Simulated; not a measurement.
All-electron atom: Pu XXXVI in [Kr] 4d10 4f13 (the NIST ground configuration). Method: scalar-relativistic Kohn-Sham, PBEsol, spin-unpolarised, spherical densities, point nucleus; computed with a radial shooting solver on a logarithmic mesh with Libxc functionals.

Normalised radial functions P(r) = r R(r), r in bohr:

| r | 4s | 4p |
|---|---|---|
| 0.000534 | 0.2152 | 0.0045 |
| 0.0006788 | 0.2518 | 0.0066 |
| 0.000863 | 0.2932 | 0.0097 |
| 0.001106 | 0.3409 | 0.0143 |
| 0.001406 | 0.3911 | 0.0210 |
| 0.001787 | 0.4439 | 0.0306 |
| 0.002272 | 0.4968 | 0.0447 |
| 0.002911 | 0.5468 | 0.0657 |
| 0.003701 | 0.5843 | 0.0950 |
| 0.004705 | 0.6018 | 0.1363 |
| 0.005981 | 0.5870 | 0.1935 |
| 0.007604 | 0.5254 | 0.2707 |
| 0.009744 | 0.3967 | 0.3748 |
| 0.01239 | 0.1978 | 0.4989 |
| 0.01575 | -0.0730 | 0.6387 |
| 0.02002 | -0.3911 | 0.7739 |
| 0.02565 | -0.7050 | 0.8675 |
| 0.03261 | -0.8904 | 0.8524 |
| 0.04146 | -0.8339 | 0.6632 |
| 0.0527 | -0.4454 | 0.2543 |
| 0.067 | 0.2374 | -0.3387 |
| 0.08585 | 0.9859 | -0.9569 |
| 0.1091 | 1.3075 | -1.2391 |
| 0.1387 | 0.8569 | -0.9048 |
| 0.1764 | -0.3095 | 0.0696 |
| 0.226 | -1.6075 | 1.2946 |
| 0.2873 | -2.1651 | 2.0082 |
| 0.3653 | -1.8060 | 1.8948 |
| 0.4643 | -1.0054 | 1.2127 |
| 0.5903 | -0.3643 | 0.5195 |
| 0.7564 | -0.0751 | 0.1325 |
| 0.9616 | -0.0087 | 0.0197 |

4s: eigenvalue -2578.8 eV, 3 radial nodes at r = 0.0148, 0.0621, 0.167 bohr, <r> = 0.305 bohr, 90 % of the charge inside 0.435 bohr. 4p: eigenvalue -2205.3 eV, 2 radial nodes at r = 0.0588, 0.174 bohr, <r> = 0.328 bohr, 90 % of the charge inside 0.471 bohr.

Cost: the calculation behind this took 0.13 s of wall time on one thread (processor not recorded).
